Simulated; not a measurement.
Values are calculated unless marked as measured or tabulated.
Fractional charge and spin in the 7s shell of tennessine: the spin-up occupation runs from 0 to 1 and the spin-down occupation from 0 to 1; the fullest corner is Ts, [Rn] 5f14 6d10 7p(up 2.5, down 2.5) 7s(up 1, down 1). Level of theory: scalar-relativistic Kohn-Sham, PBE, spin-polarised, spherical densities, point nucleus (a radial shooting solver on a logarithmic mesh with Libxc functionals). Energy (eV) minus the two flat planes that join the four corners (they meet along the diagonal where the two added fractions sum to one electron); zero is where a piecewise linear energy would lie.

| down \ up | 0 | 0.5 | 1 |
|---|---|---|---|
| 0 | 0.000 | -1.271 | 0.000 |
| 0.5 | -1.271 | 0.178 | -1.156 |
| 1 | 0.000 | -1.156 | 0.000 |

Corners above the fullest one (they belong to Ts+ and the next ion): (up 1, down 0) 29.774 eV, (up 0, down 1) 29.774 eV, (up 0, down 0) 69.990 eV. With half an added electron in each spin the energy lies 0.178 eV from the planes, and with half an added electron in spin up alone -1.271 eV. The planes are only a guide here: the flat-plane condition holds for ground states with one frontier orbital, while this shell lies below other occupied shells, so the corners above the fullest one are inner-hole states and not the ground states of those ions.

Timing: 6 timed runs behind this took 0.4 to 0.42 s of wall time each (median 0.41 s), on one thread of Arm Neoverse V2. The hosts were shared with other jobs, which can slow a run.
